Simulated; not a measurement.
Species: Rn IX. Configuration: [Xe] 4f14 5d10 (the NIST ground configuration). Calculated with a radial shooting solver on a logarithmic mesh with Libxc functionals: scalar-relativistic Kohn-Sham, r2SCAN, spin-unpolarised, spherical densities, finite nucleus; meta-GGA in the generalised Kohn-Sham scheme; Fermi nuclear charge, rms radius 5.6915 fm.

Radial electron density D(r) = 4 pi r^2 rho(r):

| r (bohr) | D(r) (e/bohr) |
|---|---|
| 0.0005831 | 7.213 |
| 0.0007654 | 10.71 |
| 0.001013 | 15.89 |
| 0.001329 | 23.00 |
| 0.001745 | 32.70 |
| 0.002309 | 45.84 |
| 0.00303 | 61.73 |
| 0.003977 | 79.93 |
| 0.005263 | 98.90 |
| 0.006908 | 114.0 |
| 0.009067 | 121.5 |
| 0.0119 | 119.3 |
| 0.01575 | 110.8 |
| 0.02067 | 108.1 |
| 0.02713 | 122.7 |
| 0.0359 | 151.3 |
| 0.04712 | 165.6 |
| 0.06185 | 148.7 |
| 0.08183 | 130.0 |
| 0.1074 | 146.3 |
| 0.141 | 153.9 |
| 0.1865 | 111.4 |
| 0.2448 | 92.20 |
| 0.3214 | 108.7 |
| 0.4252 | 82.66 |
| 0.5582 | 42.33 |
| 0.7326 | 31.24 |
| 0.9694 | 23.85 |
| 1.272 | 10.68 |
| 1.67 | 2.482 |
| 2.21 | 0.2410 |
| 2.9 | 0.008659 |

D(r) has 4 maxima, at r = 0.00974, 0.0464, 0.129, 0.327 bohr, and minima at 0.0192, 0.0825, 0.232 bohr, inside which lie 1.87, 10.93, 30.00 electrons.

The run behind this took 0.12 s (wall time) on one thread (processor not recorded).
